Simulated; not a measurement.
Consider the formal exchange of groups at the Si–C bond: `B[SiH](C)Cl` + SiH₄ → `B[SiH]([SiH3])Cl` + CH₄.

Calculated with an electronic-structure code (gas phase, PBE0-D4/def2-TZVP geometries, no zero-point term in ΔE). CBS: MP2 limit from def2 TZ/QZ plus the TZ coupled-cluster correction, frozen cores. This one scheme is used for every species. Functionals use def2-TZVPP.

CCSD(T)/CBS gives -0.08 eV.

Another level gave -0.23 eV. Which?
A. B97M-V/def2-TZVPP
B. r2SCAN0/def2-TZVPP
C. CAM-B3LYP/def2-TZVPP
D. revPBE/def2-TZVPP

D. revPBE -0.23, CAM-B3LYP -0.04, r2SCAN0 -0.12, B97M-V -0.17 eV.

Largest T1 diagnostic among the species: 0.012.

In def2-TZVPP, CCSD(T) changes the Hartree–Fock value by −0.09 eV (the triples alone add −0.02 eV) and MP2 changes it by −0.04 eV. From PBE to PBE0 (25 % exact exchange), in def2-TZVPP and without D4, ΔE moves by +0.04 eV.

CCSD(T)/CBS has its own doubt, a few kJ/mol and more with outer-core shells, so smaller differences from it don't rank the levels.

Wall times of runs on species here (5 to 10 atoms): PBE0-D4/def2-TZVPP single point (4 runs), 0.25 to 4.7 s each; PBE0-D4/def2-TZVP vibrational analysis (4 runs), 1.7 s to 3.1 min each. They ran on 2 threads of Arm Neoverse V2 (where recorded). Some hosts were shared, and the program was a development build.
